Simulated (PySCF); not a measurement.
## Dipole moment and polarisability of `C=C(/C=N\C)SC`

C₅H₉NS.
Numbering: `[CH2:1]=[C:2](/[CH:3]=[N:4]\[CH3:5])[S:6][CH3:7]` (hydrogens: H8, H9 on C1; H10 on C3; H11, H12, H13 on C5; H14, H15, H16 on C7)

Geometry (GFN2-xTB, Å), atoms numbered from 1 in this order:
```xyz
16
C5H9NS angstrom
C      1.1606   -1.0034    1.4413
C      0.7289    0.0831    0.8085
C     -0.6819    0.5051    0.7579
N     -1.6881   -0.1220    0.3420
C     -1.6095   -1.4327   -0.2230
S      1.8895    1.2076    0.0694
C      0.9377    1.7849   -1.3715
H      2.2082   -1.2435    1.4938
H      0.4778   -1.6517    1.9643
H     -0.8682    1.5097    1.1316
H     -0.5916   -1.7766   -0.4385
H     -2.0836   -2.1290    0.4704
H     -2.2028   -1.4278   -1.1386
H      1.5769    2.4933   -1.8885
H      0.7174    0.9410   -2.0189
H      0.0211    2.2709   -1.0524
```

Level: PBE0/def2-SVPD (PySCF), static field, nuclei fixed, core orbitals frozen in the response. The polarisability tensor in these axes (au):

```
x    95.01   9.83   5.36
y     9.83  95.94 -12.53
z     5.36 -12.53  81.39
```

Problem. Diagonalise the tensor; give its mean and Δα, where Δα² is half the sum of the squared differences of the eigenvalues.

Solution. Principal values 70.31, 95.12 and 106.90 au; mean 90.78 au = 13.45 Å³ = 14.97 × 10⁻⁴⁰ C²·m²/J; Δα = 32.35 au (36 % of the mean).

Problem. What is the dipole moment, and where does it point?

Solution. (0.34, -0.69, -0.86) D, 1.16 D in size, pointing from the negative to the positive side. Measured along this direction, the outermost atoms are H10 at the negative end and H11 and H15 at the positive end.

Problem. Sum over states: ᾱ = Σ f/ω², ω in Eh. What share falls to these 6 lowest TDDFT singlets (eV, f)? 4.20, 0.0208; 4.58, 0.0238; 5.59, 0.0370; 5.66, 0.0245; 6.02, 0.0127; 6.05, 0.0145.

Solution. They add up to 3.71 au, 4.1 % of the 90.78 au; the largest single term is 0.88 au, from the state at 5.59 eV. Terms in order: 0.87, 0.84, 0.88, 0.57, 0.26, 0.29 au. Higher excitations give the rest. The strengths listed sum to 0.133.

Problem. Find the Langevin capture rate constant for O2+ (31.990 u) meeting this molecule (115.046 u), k = 2.342 × 10⁻⁹ cm³/s × √(α in Å³ / reduced mass in u).

Solution. The reduced mass is 25.03 u, so k = 1.72 × 10⁻⁹ cm³/s. The formula leaves out the permanent dipole, which adds to the capture rate.

Problem. What depolarisation ratio follows for Rayleigh scattering of linearly polarised light, taking the static tensor?

Solution. ρ = 3Δα²/(45ᾱ² + 4Δα²) = 3139.6/(370831 + 4186.2) = 0.00837.

Geometry: GFN2-xTB, one conformer, isolated molecule.

A run of the TDDFT PBE0/def2-SVPD calculation behind this (16 atoms in its input) took 67 s of wall time on one thread of AMD EPYC, with a peak memory of 0.91 GiB. The host was shared with other jobs, which can slow a run.
